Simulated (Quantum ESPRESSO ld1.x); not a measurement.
ld1.x (Quantum ESPRESSO 7.5) input

```
 &input
    atom='Pa',
    iswitch=1,
    rel=1,
    lsd=1,
    dft='SLA-VWN',
    config='[Kr] 4d10 4f2 5s0 5p0',
    verbosity='high',
    prefix='ld1',
    max_out_wfc=37,
    file_charge='ld1.rho',
 /
```

It prints:

```
     Program LD1 v.7.5 starts

     --------------------------- All-electron run ----------------------------

     scalar relativistic calculation

     atomic number is 91.00
     dft =SLA-VWN   lsd =1 sic =0 latt =0  beta=0.20 tr2=1.0E-14
     Exchange-correlation= SLA-VWN
                           (   1   2   0   0   0   0   0)
     mesh =2141 r(mesh) = 100.39782 a.u. xmin = -8.00 dx = 0.00800
     1 Ry =  13.60569312 eV, c = 137.03599908

     n l     nl                  e(Ry)          e(Ha)          e(eV)
     1 0     1S 1( 1.00)   -8439.928111702   -4219.964055851-114831.0718679
     2 0     2S 1( 1.00)   -1682.782869310    -841.391434655 -22895.4273125
     2 1     2P 1( 3.00)   -1425.626236187    -712.813118094 -19396.6330777
     3 0     3S 1( 1.00)    -524.070311734    -262.035155867  -7130.3398363
     3 1     3P 1( 3.00)    -452.274495134    -226.137247567  -6153.5079882
     4 0     4S 1( 1.00)    -221.139228993    -110.569614496  -3008.7524871
     4 1     4P 1( 3.00)    -195.846093622     -97.923046811  -2664.6218492
     3 2     3D 1( 5.00)    -389.767456005    -194.883728002  -5303.0563957
     4 2     4D 1( 5.00)    -171.394196114     -85.697098057  -2331.9368354
     4 3     4F 1( 2.00)    -147.932239213     -73.966119606  -2012.7206497
     5 0     5S 1( 0.00)    -119.954365992     -59.977182996  -1632.0622925
     5 1     5P 1( 0.00)    -109.151997798     -54.575998899  -1485.0885858
     1 0     1S 2( 1.00)   -8439.928720810   -4219.964360405-114831.0801553
     2 0     2S 2( 1.00)   -1682.767116360    -841.383558180 -22895.2129827
     2 1     2P 2( 3.00)   -1425.612390030    -712.806195015 -19396.4446911
     3 0     3S 2( 1.00)    -523.809818916    -261.904909458  -7126.7956510
     3 1     3P 2( 3.00)    -452.002650287    -226.001325143  -6149.8093506
     4 0     4S 2( 1.00)    -220.793172194    -110.396586097  -3004.0441445
     4 1     4P 2( 3.00)    -195.524724851     -97.762362426  -2660.2494043
     3 2     3D 2( 5.00)    -389.552880048    -194.776440024  -5300.1369411
     4 2     4D 2( 5.00)    -171.074018562     -85.537009281  -2327.5805979
     4 3     4F 2( 0.00)    -147.552172313     -73.776086156  -2007.5495761
     5 0     5S 2( 0.00)    -119.798236380     -59.899118190  -1629.9380409
     5 1     5P 2( 0.00)    -109.011601804     -54.505800902  -1483.1784010

     final scf error:  7.0E-15 reached in  37 iterations

     Etot =  -52097.477784 Ry,  -26048.738892 Ha, -708822.295213 eV
     Total magnetization:    2.00 Bohr mag.

     Ekin =   61432.402830 Ry,   30716.201415 Ha,  835830.420712 eV
     Encl = -125047.607075 Ry,  -62523.803538 Ha,-1701359.367627 eV
     Eh   =   12261.639708 Ry,    6130.819854 Ha,  166828.107050 eV
     Exc  =    -743.913247 Ry,    -371.956623 Ha,  -10121.455348 eV

     normalization and overlap integrals

     s(1S/1S) =  1.000000  <r> =   0.0139  <r2> =    0.0003  r(max) =   0.0083
     s(1S/2S) = -0.052711
     s(1S/3S) = -0.023166
     s(1S/4S) = -0.012485
     s(1S/5S) = -0.007737
     s(2S/2S) =  1.000000  <r> =   0.0582  <r2> =    0.0040  r(max) =   0.0491
     s(2S/3S) = -0.015227
     s(2S/4S) = -0.007786
     s(2S/5S) = -0.004751
     s(2P/2P) =  1.000000  <r> =   0.0541  <r2> =    0.0036  r(max) =   0.0418
     s(2P/3P) = -0.011524
     s(2P/4P) = -0.005716
     s(2P/5P) = -0.003502
     s(3S/3S) =  1.000000  <r> =   0.1496  <r2> =    0.0256  r(max) =   0.1388
     s(3S/4S) = -0.005798
     s(3S/5S) = -0.003359
     s(3P/3P) =  1.000000  <r> =   0.1533  <r2> =    0.0272  r(max) =   0.1410
     s(3P/4P) = -0.004865
     s(3P/5P) = -0.002819
     s(4S/4S) =  1.000000  <r> =   0.3092  <r2> =    0.1076  r(max) =   0.3015
     s(4S/5S) = -0.002614
     s(4P/4P) =  1.000000  <r> =   0.3264  <r2> =    0.1206  r(max) =   0.3164
     s(4P/5P) = -0.002286
     s(3D/3D) =  1.000000  <r> =   0.1391  <r2> =    0.0226  r(max) =   0.1155
     s(3D/4D) = -0.003660
     s(4D/4D) =  1.000000  <r> =   0.3279  <r2> =    0.1230  r(max) =   0.3138
     s(4F/4F) =  1.000000  <r> =   0.3049  <r2> =    0.1056  r(max) =   0.2611
     s(5S/5S) =  1.000000  <r> =   0.5492  <r2> =    0.3366  r(max) =   0.5583
     s(5P/5P) =  1.000000  <r> =   0.5810  <r2> =    0.3782  r(max) =   0.5905
     s(1S/1S) =  1.000000  <r> =   0.0139  <r2> =    0.0003  r(max) =   0.0083
     s(1S/2S) = -0.052712
     s(1S/3S) = -0.023175
     s(1S/4S) = -0.012474
     s(1S/5S) = -0.007728
     s(2S/2S) =  1.000000  <r> =   0.0582  <r2> =    0.0040  r(max) =   0.0491
     s(2S/3S) = -0.015233
     s(2S/4S) = -0.007779
     s(2S/5S) = -0.004746
     s(2P/2P) =  1.000000  <r> =   0.0541  <r2> =    0.0036  r(max) =   0.0418
     s(2P/3P) = -0.011529
     s(2P/4P) = -0.005710
     s(2P/5P) = -0.003497
     s(3S/3S) =  1.000000  <r> =   0.1495  <r2> =    0.0256  r(max) =   0.1388
     s(3S/4S) = -0.005796
     s(3S/5S) = -0.003357
     s(3P/3P) =  1.000000  <r> =   0.1532  <r2> =    0.0272  r(max) =   0.1410
     s(3P/4P) = -0.004862
     s(3P/5P) = -0.002817
     s(4S/4S) =  1.000000  <r> =   0.3093  <r2> =    0.1077  r(max) =   0.3015
     s(4S/5S) = -0.002609
     s(4P/4P) =  1.000000  <r> =   0.3266  <r2> =    0.1207  r(max) =   0.3164
     s(4P/5P) = -0.002282
     s(3D/3D) =  1.000000  <r> =   0.1391  <r2> =    0.0225  r(max) =   0.1155
     s(3D/4D) = -0.003657
     s(4D/4D) =  1.000000  <r> =   0.3282  <r2> =    0.1232  r(max) =   0.3138
     s(4F/4F) =  1.000000  <r> =   0.3052  <r2> =    0.1058  r(max) =   0.2611
     s(5S/5S) =  1.000000  <r> =   0.5496  <r2> =    0.3371  r(max) =   0.5583
     s(5P/5P) =  1.000000  <r> =   0.5816  <r2> =    0.3789  r(max) =   0.5952

     ------------------------ End of All-electron run ------------------------
```

Run on one thread of a shared host, so times are rough (Intel(R) Xeon(R) Processor @ 2.60GHz): 0.86 s of CPU time, 0.89 s wall, 37 iterations on 2141 mesh points.
